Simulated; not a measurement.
Reaction (silylene formation by 1,1-elimination): `O[SiH2][CH2][SbH2]` → `O[SiH]` + `[CH3][SbH2]`

Computed with an electronic-structure code on PBE0-D4/def2-TZVP structures; ΔE is electronic, products minus reactants. CBS: MP2 limit from def2 TZ/QZ plus the TZ coupled-cluster correction, frozen cores. This one scheme is used for every species. Functionals use def2-TZVPP. B3LYP here is the variant with VWN-RPA as its local correlation; programs differ in this. HSE06 is defined as in plane-wave codes. Elements past krypton have def2 core potentials. For Sb outer-core shells are correlated without core-valence functions, which leaves a few kJ/mol of doubt a bond. Each species was taken in one conformer, which may not be the lowest.

`O[SiH2][CH2][SbH2]`:

Cartesian coordinates in Å:
```
O -1.698 -0.540 -0.813
Si -0.881 -0.542 0.625
C 0.909 -0.462 0.171
Sb 1.237 0.967 -1.440
H -2.655 -0.549 -0.794
H -1.255 0.641 1.450
H -1.221 -1.769 1.403
H 1.510 -0.161 1.031
H 1.270 -1.430 -0.183
H 2.590 1.696 -0.680
H 0.196 2.148 -0.770
```

`O[SiH]`:

Cartesian coordinates in Å:
```
O -0.083 0.146 -0.759
Si -0.240 -0.070 0.877
H -0.884 0.451 -1.194
H 1.208 -0.527 1.075
```

`[CH3][SbH2]`:

```xyz
7

C     0.335   -0.712    0.378
Sb    0.299    1.072   -0.843
H     0.617   -1.558   -0.248
H     1.086   -0.586    1.158
H    -0.637   -0.896    0.829
H    -0.521    2.009    0.331
H    -1.179    0.671   -1.606
```

(1) Is it downhill or uphill in electronic energy at CCSD(T)/CBS, and by how much? (Best estimate.)

(2) What do these levels give: LDA (SPW92), BLYP-D4, r2SCAN-D4, B3LYP-D4, HSE06-D4, B2PLYP, PBE-QIDH, BHLYP, CCSD/def2-SVP, CCSD(T)/def2-SVP, HF/def2-QZVPP, CCSD/CBS(def2)? (Best estimate.)

Largest T1 diagnostic among the species: 0.016.

Results:

(1) The program gave: Uphill: ΔE = +2.06 eV.

(2) Computed: LDA (SPW92) 2.23, BLYP-D4 1.81, r2SCAN-D4 2.18, B3LYP-D4 1.96, HSE06-D4 2.12, B2PLYP 1.92, PBE-QIDH 2.20, BHLYP 1.96, CCSD/def2-SVP 1.82, CCSD(T)/def2-SVP 1.83, HF/def2-QZVPP 1.89, CCSD/CBS(def2) 2.03 eV.

At CCSD(T), def2-SVP lies −0.23 eV from the extrapolated value and def2-TZVPP −0.07 eV. From PBE to PBE0 (25 % exact exchange), in def2-TZVPP and without D4, ΔE moves by +0.17 eV.

Wall-clock times of runs on species here (4 to 11 atoms): BLYP-D4/def2-TZVPP single point (3 runs), 0.3 to 2.1 s each on 2 to 4 threads; HSE06-D4/def2-TZVPP single point, 2 s on 2 threads; B3LYP-D4/def2-TZVPP single point (3 runs), 0.4 to 6 s each on 2 to 4 threads; PBE0-D4/def2-TZVP relaxation (3 runs), 2.1 to 85 s each on 2 to 4 threads; MP2/def2-QZVPP single point (2 runs), 10 to 20 s each on 2 to 4 threads; PBE0-D4/def2-TZVP vibrational analysis (3 runs), 6 s to 2.5 min each on 2 to 4 threads. The processor was Arm Neoverse V2 (where recorded). Some hosts were shared with other jobs. The program was a development build.
